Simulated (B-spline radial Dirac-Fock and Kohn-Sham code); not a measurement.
Model: configuration-average Dirac-Fock orbitals. Program: an atomic code on a B-spline grid.

Q: This computed X-ray form factor belongs to an atom or ion in its tabulated ground configuration. Which?

| sin θ/λ (Å⁻¹) | f₀ |
| --- | --- |
| 0.1 | 27.939 |
| 0.15 | 27.864 |
| 0.5 | 26.538 |
| 0.6 | 25.928 |
| 1 | 22.735 |
| 1.2 | 20.855 |
| 1.6 | 16.992 |
| 1.8 | 15.164 |
| 2 | 13.480 |

A: Hf⁴⁴⁺, with 28 electrons in [Ar] 3d10. f₀ tends to the number of electrons as s goes to zero, which the first rows give only roughly, and the rate of fall reflects the nuclear charge, 72.

Q: This computed X-ray form factor belongs to an atom or ion in its tabulated ground configuration. Which?

| sin θ/λ (Å⁻¹) | f₀ |
| --- | --- |
| 0.05 | 85.329 |
| 0.25 | 73.108 |
| 0.4 | 62.119 |
| 0.5 | 56.064 |
| 0.7 | 46.410 |
| 0.9 | 38.991 |
| 1 | 35.943 |
| 1.1 | 33.245 |
| 6 | 5.215 |

A: Np⁷⁺, with 86 electrons in [Xe] 4f14 5d10 5f1 6s2 6p5. f₀ tends to the number of electrons as s goes to zero, which the first rows give only roughly, and the rate of fall reflects the nuclear charge, 93.

Q: This computed X-ray form factor belongs to an atom or ion in its tabulated ground configuration. Which?

| sin θ/λ (Å⁻¹) | f₀ |
| --- | --- |
| 0.08 | 7.998 |
| 0.22 | 7.986 |
| 0.28 | 7.978 |
| 0.34 | 7.967 |
| 0.66 | 7.878 |
| 1.01 | 7.718 |
| 1.25 | 7.573 |
| 1.55 | 7.358 |
| 5.6 | 3.350 |

A: Hf⁶⁴⁺, with 8 electrons in [He] 2s2 2p4. f₀ tends to the number of electrons as s goes to zero, which the first rows give only roughly, and the rate of fall reflects the nuclear charge, 72.

Q: This computed X-ray form factor belongs to an atom or ion in its tabulated ground configuration. Which?

```csv
sin θ/λ (Å⁻¹),f₀
0.1,4.996
0.2,4.985
0.4,4.941
0.5,4.909
0.7,4.824
1.2,4.510
1.8,4.002
5,1.781
6,1.526
```

A: In⁴⁴⁺, with 5 electrons in [He] 2s2 2p1. f₀ tends to the number of electrons as s goes to zero, which the first rows give only roughly, and the rate of fall reflects the nuclear charge, 49.
